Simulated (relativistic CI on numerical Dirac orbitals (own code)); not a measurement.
# Electric-dipole lines of Ac⁷⁷⁺

These numbers are calculated, not measured: Dirac-Coulomb-Breit CI, KLI orbitals optimised for each configuration, model QED, unscaled Slater integrals (own radial code, finite nucleus).

Configuration list (outside the closed core [Ne]): 3s², 3s3p, 3p², 3s3d, 3d², 3p3d, 3p4s, 3d4s, 3s4s, 3s4p, 3s4d, 3s4f, 3s5s, 3s5p, 4s², 3s5d, 3s5f, 3s5g, 3s6s, 3s6p, 3s6d. Levels of other configurations are missing.

```
λ vac (nm)           Lower           Upper   A (s⁻¹)  log gf  S velocity/length
   0.18934   3s3p ³P°2 [5]   3s5d ³D3 [66]  1.41e+14   -0.28               0.97
   0.20227   3s3d ³D3 [11]  3s5f ³F°4 [70]  1.88e+14    0.02               0.98
   0.22843   3s3p ³P°1 [3]   3s4d ³D2 [45]  1.90e+14   -0.13               0.98
   0.26794   3s3p ³P°2 [5]   3s4d ³D3 [46]  2.66e+14    0.30               0.98
   0.27058   3s3p ¹P°1 [6]   3s4d ¹D2 [47]  2.38e+14    0.12               0.99
   0.27866     3p² ¹D2 [7]  3s4f ³F°3 [49]  1.29e+14    0.02               0.99
   0.28099    3s3d ³D1 [9]  3s4f ³F°2 [48]  4.76e+14    0.45               0.99
   0.28222   3s3d ³D2 [10]  3s4f ³F°3 [49]  3.94e+14    0.52               0.99
   0.29146   3s3d ³D3 [11]  3s4f ³F°4 [50]  5.43e+14    0.79               0.99
   0.29238   3s3d ¹D2 [13]  3s4f ¹F°3 [51]  5.13e+14    0.66               0.98
   0.31153   3s3p ³P°2 [5]   3s4s ³S1 [36]  1.12e+14   -0.31               0.98
   0.61023   3s4d ³D2 [45]  3s5f ³F°3 [69]  8.95e+13    0.54               1.00
   0.61028   3s4d ³D1 [44]  3s5f ³F°2 [68]  8.14e+13    0.36               1.00
   0.63033   3s4d ¹D2 [47]  3s5f ¹F°3 [71]  9.16e+13    0.58               1.00
   0.63038   3s4d ³D3 [46]  3s5f ³F°4 [70]  9.59e+13    0.71               1.00
   0.64561  3s4f ³F°2 [48]   3s5g ³G3 [72]  1.49e+14    0.81               1.00
   0.64673  3s4f ³F°3 [49]   3s5g ³G4 [73]  1.54e+14    0.94               1.00
   0.65426  3s4f ³F°4 [50]   3s5g ³G5 [74]  1.59e+14    1.05               1.00
   0.65666  3s4f ¹F°3 [51]   3s5g ¹G4 [75]  1.54e+14    0.95               1.00
    1.0548   3s3p ³P°1 [3]   3s3d ³D2 [10]  1.70e+13    0.15               1.02
    1.0664     3p² ³P0 [4]  3p3d ³D°1 [14]  1.11e+13   -0.25               1.03
    1.0678  3p3d ³F°3 [16]    3d² ¹G4 [31]  7.40e+12    0.06               1.09
    1.0694     3p² ¹D2 [7]  3p3d ³D°2 [19]  8.64e+12   -0.13               1.01
    1.0736   3s3p ³P°2 [5]    3p² ³P2 [17]  1.09e+13   -0.03               0.99
    1.0795   3s3d ³D3 [11]  3p3d ³D°3 [25]  6.02e+12   -0.13               0.99
    1.0858     3s² ¹S0 [1]   3s3p ¹P°1 [6]  1.48e+13   -0.11               1.01
    1.1113   3s3d ³D2 [10]  3p3d ³F°3 [20]  1.68e+13    0.34               1.02
    1.1155   3s3d ³D3 [11]  3p3d ³F°4 [23]  1.00e+13    0.23               1.00
    1.1196   3s3p ¹P°1 [6]    3p² ³P2 [17]  1.06e+13    0.00               1.00
    2.6701   3s3p ³P°2 [5]   3s3d ³D3 [11]  6.36e+11   -0.32               1.06
```

Terms are leading LS components. Brackets give the number of a level in order of energy, since labels repeat. The list gives strong lines, with weight on those to low levels. Levels whose partners in the same complex of configurations lie outside the list can be far off, and so can their lines. Rates are taken at the computed energies, electric ones in the length gauge. A velocity-to-length ratio far from 1 marks an uncertain rate.

At this charge energies of transitions that change n are usually good to better than 1 %, and those within a shell (Δn = 0) to a few per cent.

Problem. From the table, what is the radiative lifetime of 3s5f ³F°4?

Solution. The listed rates from this level add up to about 2.84e+14 s⁻¹, 100 % of its decay; with all channels τ = 3.52e-15 s.

LS names give the leading component of a level, which can be under half, so a name can repeat, a term be missing and a line seem to break the LS rules.

Time and hardware: the run behind this took 1.3 s on one thread (processor not recorded).
